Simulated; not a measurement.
Reactions of `C[SiH2]OC(C)=O`.

Calculated with an electronic-structure code (gas phase, PBE0-D4/def2-TZVP geometries, no zero-point term in ΔE). CCSD(T)/CBS adds triple-zeta CCSD(T) − MP2 to the extrapolated MP2 energy (def2 sets, frozen cores). This one scheme is used for every species. For Ge, Ti outer-core shells are correlated without core-valence functions, which leaves a few kJ/mol of doubt a bond. Scalar relativity is left out up to krypton. Each species was taken in one conformer, which may not be the lowest.

**Question.** Order these by ΔE at CCSD(T)/CBS, lowest first. (Best estimate.)
A. `C[SiH2]OC(C)=O` + HCl → `CC(=O)O[SiH2]Cl` + CH₄
B. `C[SiH2]OC(C)=O` + `F[SiH]1C=C1` → `CC(=O)O[SiH2]F` + `C[SiH]1C=C1`
C. `C[SiH2]OC(C)=O` + `NCF` → `C[SiH2]NCF` + acetic acid
D. `C[SiH2]OC(C)=O` + `C#CC(C)F` → `C#CC(C)(C)F` + `CC(=O)O[SiH3]`
E. `C[SiH2]OC(C)=O` + CH₃NH₂ → `CNC(C)=O` + `C[SiH2]O`
F. `C[SiH2]OC(C)=O` + `[OH][Ti]([OH])([F])[F]` → `C[O][Ti]([OH])([F])[F]` + `CC(=O)O[SiH3]`
G. `C[SiH2]OC(C)=O` + `O=C[O][GeH3]` → `CC(=O)O[SiH3]` + `[CH3][GeH2][O]C=O`

**Answer.** A (-24.3 kcal/mol), E (-5.1 kcal/mol), B (-0.8 kcal/mol), G (+1.5 kcal/mol), D (+7.0 kcal/mol), C (+10.3 kcal/mol), F (+20.7 kcal/mol).

Largest T1 diagnostic: 0.023, for `[OH][Ti]([OH])([F])[F]`.

Wall times of runs on species here: PBE0-D4/def2-TZVP vibrational analysis (16 runs), 1.5 s to 4.9 min each. They ran on 2 to 4 threads of various AMD EPYC, Arm Neoverse and Intel Xeon processors (where recorded), plus one NVIDIA H100 GPU for one of the runs. Some shared hosts and GPUs; development build.
